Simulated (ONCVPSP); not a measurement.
# Scattering properties, ONCV potential for U (Z = 92)

- Element: uranium
- Generator: ONCVPSP 4.0.1
- Type: optimised norm-conserving Vanderbilt (ONCV)
- Functional: PBEsol
- Relativity: scalar-relativistic
- Frozen core: [Xe] 4f14 5d10
- Valence charge: 14
- Reference configuration: 5f3 6s2 6p6 6d1 7s1 (charge +1)
- Partial waves: 6s+7s: rc 2.30 bohr, ncon 4, nbas 7, qcut 4.8 1/bohr, 2 projectors; 6p: rc 2.45 bohr, ncon 4, nbas 9, qcut 4.5 1/bohr, 3 projectors, debl 3.4 Ha; 6d: rc 4.00 bohr, ncon 4, nbas 8, qcut 3.8 1/bohr, 1 projector; 5f: rc 1.50 bohr, ncon 4, nbas 9, qcut 12.7 1/bohr, 2 projectors, debl 2.6 Ha
- Local potential: polynomial inside 1.20 bohr (lpopt 2, dvloc0 0 Ha)
- Core correction: Teter function, fcfact 4.5, rcfact 1.65

The phase is arctan(r·R′/R) of the radial function R(r), unwrapped; energies in Ha, scanned from -3 to 5 Ha. A pole is an energy at which the radial function vanishes at the test radius. The pseudo phase is shifted by a multiple of π to meet the all-electron one at the reference energy, and phase errors are pseudo minus all-electron; the curves can meet again beyond the range given. Levels narrower than the energy grid can be missing from the lists of poles.

A narrow feature of the pseudo curve, probably an extra level, lies near 0.18 Ha in the s channel; the grid steps over it, so the window and error are not given (n/a).

| channel | radius (bohr) | reference energy (Ha) | poles, all-electron | poles, pseudo | unbroken range about the reference energy with phases within 0.05 rad | phase error 1 Ha above the reference energy (rad) |
| --- | --- | --- | --- | --- | --- | --- |
| s | 2.33 | -0.34 | -1.73, 3.46 | -1.73, 3.47 | n/a | n/a |
| p | 2.49 | -1.08 | -0.66, 3.94 | -0.66, 3.94 | the whole range | -0.000 |
| d | 4.07 | -0.29 | -0.17, 1.26, 3.53 | -0.17, 1.04, 1.89, 4.16 | below 0.2 | -0.039 |
| f | 1.52 | -0.35 | 1.07 | 1.07 | the whole range | +0.000 |

Note: no bound ghost flagged; GHOST(+) flagged for s at 6.5 eV, p at 201.7 eV.

Phases in the p channel:

| E (Ha) | all-electron | pseudo |
| --- | --- | --- |
| -2.98 | 1.310 | 1.310 |
| -2.76 | 1.287 | 1.286 |
| -2.54 | 1.255 | 1.255 |
| -2.32 | 1.211 | 1.210 |
| -2.10 | 1.142 | 1.141 |
| -1.88 | 1.019 | 1.019 |
| -1.66 | 0.742 | 0.741 |
| -1.44 | -0.057 | -0.058 |
| -1.22 | -1.012 | -1.012 |
| -1.00 | -1.365 | -1.365 |
| -0.78 | -1.518 | -1.518 |
| -0.56 | -1.608 | -1.608 |
| -0.34 | -1.677 | -1.677 |
| -0.12 | -1.739 | -1.739 |
| 0.10 | -1.806 | -1.807 |
| 0.32 | -1.891 | -1.891 |
| 0.54 | -2.014 | -2.015 |
| 0.76 | -2.226 | -2.228 |
| 0.98 | -2.651 | -2.654 |
| 1.20 | -3.371 | -3.374 |
| 1.42 | -3.944 | -3.946 |
| 1.64 | -4.228 | -4.229 |
| 1.86 | -4.377 | -4.377 |
| 2.08 | -4.466 | -4.466 |
| 2.30 | -4.526 | -4.526 |
| 2.52 | -4.569 | -4.569 |
| 2.74 | -4.602 | -4.602 |
| 2.96 | -4.629 | -4.629 |
| 3.18 | -4.652 | -4.652 |
| 3.40 | -4.671 | -4.671 |
| 3.62 | -4.689 | -4.689 |
| 3.84 | -4.705 | -4.705 |
| 4.06 | -4.721 | -4.721 |
| 4.28 | -4.736 | -4.736 |
| 4.50 | -4.752 | -4.752 |
| 4.72 | -4.768 | -4.768 |
| 4.94 | -4.785 | -4.785 |

The phases are scanned on a grid, which can step over a narrow ghost, so a range of agreement may be shorter than given.

Time and hardware: the ONCVPSP run behind this took 6.1 s (wall time) on one thread (processor not recorded).
